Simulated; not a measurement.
Values are calculated unless marked as measured or tabulated.
Fl, configuration [Rn] 5f14 6d10 7s2 7p1.75 6f0.25 (fractional occupations, a model configuration).

Code: a radial shooting solver on a logarithmic mesh with Libxc functionals. Model: Dirac Kohn-Sham, LDA (Slater exchange, Perdew-Wang correlation), spin-unpolarised, spherical densities, finite nucleus; open shells are shared between the two j in proportion to 2j + 1; Fermi nuclear charge, rms radius 6.1 fm (estimated from 0.836 A^(1/3) + 0.57 fm).

Energy parts (eV):
part                       energy
total                 -1353002.03
kinetic                1971222.90
electron-nucleus      -3784128.99
Hartree                 479093.33
exchange-correlation    -19189.26

Orbitals (lengths in bohr, moments of r in powers of bohr; r(90%) holds 90 % of the orbital's charge):
| orbital | occ. | eigenvalue (eV) | r(90%) | <r^2> |
|---|---|---|---|---|
| 1s1/2 | 2 | -200778.5 | 0.0182 | 0.0001324 |
| 2s1/2 | 2 | -41157.57 | 0.0631 | 0.001871 |
| 2p1/2 | 2 | -40217.62 | 0.0529 | 0.001188 |
| 2p3/2 | 4 | -28217.92 | 0.0713 | 0.002335 |
| 3s1/2 | 2 | -11074.32 | 0.154 | 0.01243 |
| 3p1/2 | 2 | -10589.60 | 0.146 | 0.01078 |
| 3p3/2 | 4 | -7679.926 | 0.180 | 0.01675 |
| 3d3/2 | 4 | -6894.177 | 0.159 | 0.01223 |
| 3d5/2 | 6 | -6408.448 | 0.167 | 0.01373 |
| 4s1/2 | 2 | -3191.617 | 0.319 | 0.05592 |
| 4p1/2 | 2 | -2948.946 | 0.316 | 0.05394 |
| 4p3/2 | 4 | -2115.002 | 0.377 | 0.07790 |
| 4d3/2 | 4 | -1731.588 | 0.373 | 0.07365 |
| 4d5/2 | 6 | -1599.621 | 0.389 | 0.08038 |
| 4f5/2 | 6 | -1096.738 | 0.370 | 0.06834 |
| 4f7/2 | 8 | -1057.671 | 0.377 | 0.07127 |
| 5s1/2 | 2 | -844.7755 | 0.616 | 0.2146 |
| 5p1/2 | 2 | -734.2742 | 0.629 | 0.2212 |
| 5p3/2 | 4 | -491.3721 | 0.751 | 0.3158 |
| 5d3/2 | 4 | -329.0477 | 0.804 | 0.3533 |
| 5d5/2 | 6 | -295.1284 | 0.840 | 0.3860 |
| 6s1/2 | 2 | -162.4536 | 1.24 | 0.8741 |
| 6p1/2 | 2 | -121.4127 | 1.33 | 0.9863 |
| 5f5/2 | 6 | -102.5433 | 1.000 | 0.5155 |
| 5f7/2 | 8 | -95.1564 | 1.02 | 0.5404 |
| 6p3/2 | 4 | -68.5928 | 1.66 | 1.523 |
| 6d3/2 | 4 | -21.2255 | 2.21 | 2.532 |
| 7s1/2 | 2 | -16.9142 | 3.15 | 5.309 |
| 6d5/2 | 6 | -16.8668 | 2.39 | 2.950 |
| 7p1/2 | 0.583333 | -8.2553 | 3.98 | 8.125 |
| 7p3/2 | 1.16667 | -3.9012 | 5.69 | 16.31 |
| 6f5/2 | 0.107143 | -0.1829 | 51.1 | 1641 |
| 6f7/2 | 0.142857 | -0.1829 | 51.1 | 1641 |

The highest occupied level is 6f7/2 at -0.183 eV. The electron density at the nucleus is 4.175e+07 e/bohr^3. Summed over all electrons, <r^2> = 498.2 bohr^2, which gives a Langevin (diamagnetic) susceptibility term of -395 x 10^-6 cm^3/mol.

Run on one thread of a shared host, so times are rough (Arm Neoverse V2): 0.29 s of CPU time, 0.29 s wall, 20 iterations on 2440 mesh points.
